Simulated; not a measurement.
Input (B3LYP-D3(BJ)/def2-TZVP):

Input:
```yaml
crystal:
  periodic: [false, false, false]
  atoms:
    - {symbol: B, position_ang: [-0.93086326, -0.14439703, 0.01080248]}
    - {symbol: N, position_ang: [0.44875579, -0.19904824, -0.01430327]}
    - {symbol: H, position_ang: [-1.45762711, 0.88795544, -0.02444490]}
    - {symbol: H, position_ang: [1.06196475, 0.57670997, 0.06081235]}
    - {symbol: H, position_ang: [0.94842959, -1.06482423, -0.01414163]}
basis:
  gaussian:
    orbitals: def2-TZVP
hamiltonian:
  xc: b3lyp
  dispersion: d3bj
total_charge: -1
relax: {f_tol: 0.002, max_steps: 150}
```

End of the output:

```
these checks for a lower state are left out or cut short: starts, cluster_reference, orbital_swaps, neighbouring_geometries, increment
integrals: 0.01 GiB planned
456 factors; their error is unknown
mean field: 0.16 GiB planned
mean field evaluation 64: about -2214.6209 eV, gradient 1.1e-5 eV
mean field -2214.62085616 eV, -81.3858153398 hartree, gradient 1.1e-5 eV, S^2 0.000000; 0 other end points of the search recorded, 0 dependent functions left out
the calculation of the forces begins
reference -2214.62105473 eV, -81.3858226373 hartree; 8, 8 occupied and 72, 72 virtual orbitals, 456 factors
relax step   8: F+E_penalty+E_count = -2214.70678927 eV  Δ(F+E_penalty+E_count) = -4.843e-6 eV  max|allowed force component| = 4.756e-3 eV/Å  Δτ_max = 0.0017 Å  (33 SCF iters, accepted)
these checks for a lower state are left out or cut short: starts, cluster_reference, orbital_swaps, neighbouring_geometries, increment
integrals: 0.01 GiB planned
456 factors; their error is unknown
mean field: 0.16 GiB planned
mean field -2214.62086192 eV, -81.3858155515 hartree, gradient 2.0e-5 eV, S^2 0.000000; 0 other end points of the search recorded, 0 dependent functions left out
the calculation of the forces begins
reference -2214.62106050 eV, -81.3858228492 hartree; 8, 8 occupied and 72, 72 virtual orbitals, 456 factors
relax step   9: F+E_penalty+E_count = -2214.70679508 eV  Δ(F+E_penalty+E_count) = -5.810e-6 eV  max|allowed force component| = 5.617e-4 eV/Å  Δτ_max = 0.0010 Å  (23 SCF iters, accepted)
integrals: 0.01 GiB planned
456 factors; their error is unknown
mean field: 0.16 GiB planned
mean field -2214.62086192 eV, -81.3858155515 hartree, gradient 2.1e-5 eV, S^2 0.000000; 1 other end points of the search recorded, 0 dependent functions left out
the calculation of the forces begins
reference -2214.62106050 eV, -81.3858228492 hartree; 8, 8 occupied and 72, 72 virtual orbitals, 456 factors
Total energy: -2214.70699366 eV, -81.3889808346 hartree
Atom 0 at    -1.005590    -0.248331    -0.028072 Å, force    -0.000196     0.000003    -0.000562 eV/Å
Atom 1 at     0.431514    -0.210962     0.006846 Å, force     0.000021    -0.000218     0.000167 eV/Å
Atom 2 at    -1.360570     0.951316    -0.000372 Å, force    -0.000055     0.000068     0.000426 eV/Å
Atom 3 at     1.029195     0.619995     0.046182 Å, force     0.000122    -0.000023    -0.000327 eV/Å
Atom 4 at     0.976110    -1.055623    -0.005859 Å, force     0.000108     0.000170     0.000296 eV/Å
Dipole moment:     1.360118     0.471910     0.046296 e Å
```
